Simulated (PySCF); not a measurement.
HO3S, charge -1, singlet, at a GFN2-xTB geometry (a state made from the parent by changing its charge). Base run: MN15/6-311G** in PySCF.

Geometry (Å):
```xyz
5

O     -0.3034     1.3709     0.1492
S     -0.2268    -0.0260    -0.3512
O     -0.9853    -0.9634     0.4997
O      1.5172    -0.4011    -0.0078
H      1.8012     0.3655     0.4910
```
Charge -1, spin multiplicity 1.
All else is at PySCF's defaults.
Base energy -624.22310 Eh.

Each row names what was changed in the base input (with any setting that the change needs).

| change | ΔE vs base (mEh) | grid points | electrons on the grid |
|---|---|---|---|
| base | 0.000 | 70936 | 42.00000 |
| grids.radi_method = mura_knowles | 0.001 | 67480 | 42.00000 |
| grids.atom_grid = (30, 110) | -14.283 | 12240 | 41.99990 |
| grids.radi_method = gauss_chebyshev | 0.004 | 69856 | 42.00000 |
| grids.prune = dft.gen_grid.treutler_prune | -0.001 | 63928 | 42.00000 |
| grids.becke_scheme = stratmann | -0.004 | 70936 | 42.00000 |
| grids.level = 5 | 0.001 | 195528 | 42.00000 |
| grids.atom_grid = (75, 302) | 0.011 | 70736 | 42.00000 |
| grids.level = 7 | 0.002 | 395680 | 42.00000 |
| small_rho_cutoff = 0 | 0.000 | 70936 | 42.00000 |
| grids.radi_method = delley | -0.091 | 75016 | 42.00000 |
